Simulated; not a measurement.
Isolated molecules relaxed with PBE0-D4/def2-TZVP; ΔE leaves out vibrations. CCSD(T)/CBS is the MP2 limit (def2-TZVPP, def2-QZVPP) plus CCSD(T) − MP2 in def2-TZVPP, frozen cores. This one scheme is used for every species. Functionals use def2-TZVPP. B3LYP here is the variant with VWN-RPA as its local correlation; programs differ in this. Each species was taken in one conformer, which may not be the lowest. Close contacts that the SMILES don't draw, and that count in the energies: Cl···B 2.14 Å in `S[SiH2]BCCl`.

`F[SiH2][SiH2]S` + `BCCl` → `S[SiH2]BCCl` + `F[SiH3]`  (formal exchange of groups at the Si–Si bond)

`F[SiH2][SiH2]S`:

Cartesian coordinates in Å:
```
F -0.150 0.270 2.139
Si -1.071 0.088 0.831
Si 0.359 -0.453 -0.945
S 1.949 0.982 -0.985
H -2.072 -0.970 1.128
H -1.767 1.376 0.584
H -0.341 -0.306 -2.247
H 0.864 -1.848 -0.829
H 2.229 0.860 0.324
```

`BCCl`:

Cartesian coordinates in Å:
```
B -0.249 -0.854 -0.295
C 0.235 0.516 0.241
Cl -0.696 1.953 -0.258
H 0.377 -1.817 0.042
H -1.196 -0.972 -1.010
H 1.278 0.677 -0.055
H 0.251 0.496 1.337
```

`S[SiH2]BCCl`:

Z-matrix (Å, degrees):
```
Si
B 1 2.009
S 1 2.155 2 112.1
H 1 1.490 2 110.2 3 -114.2
H 1 1.489 2 113.1 3 125.2
Cl 2 2.137 1 108.7 3 -48.3
C 2 1.557 1 119.8 3 13.6
H 2 1.195 1 121.8 3 -172.2
H 3 1.344 1 94.6 2 60.0
H 7 1.086 2 121.2 1 163.1
H 7 1.087 2 120.4 1 8.8
```

`F[SiH3]`:

```xyz
5

F     1.041    1.077    0.434
Si   -0.027   -0.028   -0.011
H    -0.955    0.588   -0.989
H    -0.763   -0.477    1.194
H     0.704   -1.160   -0.628
```

Question: Is it downhill or uphill in electronic energy at CCSD(T)/CBS, and by how much? (An estimate is asked.)

Answer: Computed: Downhill: ΔE = -12.0 kJ/mol.

Question: What do these levels give: PBE-D4, PBE0-D4, B3LYP-D4, ωB97X-V, ωB97M-V, r2SCAN, B3LYP, MP2/def2-TZVPP, SCS-MP2/def2-TZVPP, CCSD/def2-TZVPP, HF/def2-QZVPP, CCSD/CBS(def2)? (Estimate.)

Answer: The calculation gave: PBE-D4 -12.7, PBE0-D4 -9.8, B3LYP-D4 -3.9, ωB97X-V -4.5, ωB97M-V -11.5, r2SCAN -9.5, B3LYP 3.2, MP2/def2-TZVPP -21.2, SCS-MP2/def2-TZVPP -13.5, CCSD/def2-TZVPP -7.5, HF/def2-QZVPP 20.2, CCSD/CBS(def2) -5.3 kJ/mol.

Largest T1 diagnostic among the species: 0.012.

The D4 term adds −7.2 kJ/mol with B3LYP and −3.9 kJ/mol with PBE0; it sums over pairs of atoms, weighted by their polarisabilities, and B3LYP, whose exchange is more repulsive, gets the larger term. In def2-TZVPP, CCSD(T) changes the Hartree–Fock value by −33.8 kJ/mol (the triples alone add −6.7 kJ/mol) and MP2 changes it by −40.8 kJ/mol.

Wall-clock times of runs on species here (5 to 11 atoms): PBE-D4/def2-TZVPP single point (4 runs), 0.65 to 3.8 s each on 2 to 4 threads; B3LYP-D4/def2-TZVPP single point (4 runs), 0.85 to 7.5 s each on 2 to 4 threads; wB97X-V/def2-TZVPP single point (4 runs), 2 to 13 s each on 2 to 4 threads; CCSD(T)/def2-QZVPP single point, 13 s on 2 threads; PBE0-D4/def2-TZVP relaxation (4 runs), 2.8 to 61 s each on 2 to 4 threads; CCSD(T)/def2-TZVPP single point (4 runs), 1.4 s to 3.3 min each on 2 to 4 threads. The processor was Arm Neoverse V1 (where recorded). Some hosts were shared, and the program was a development build.
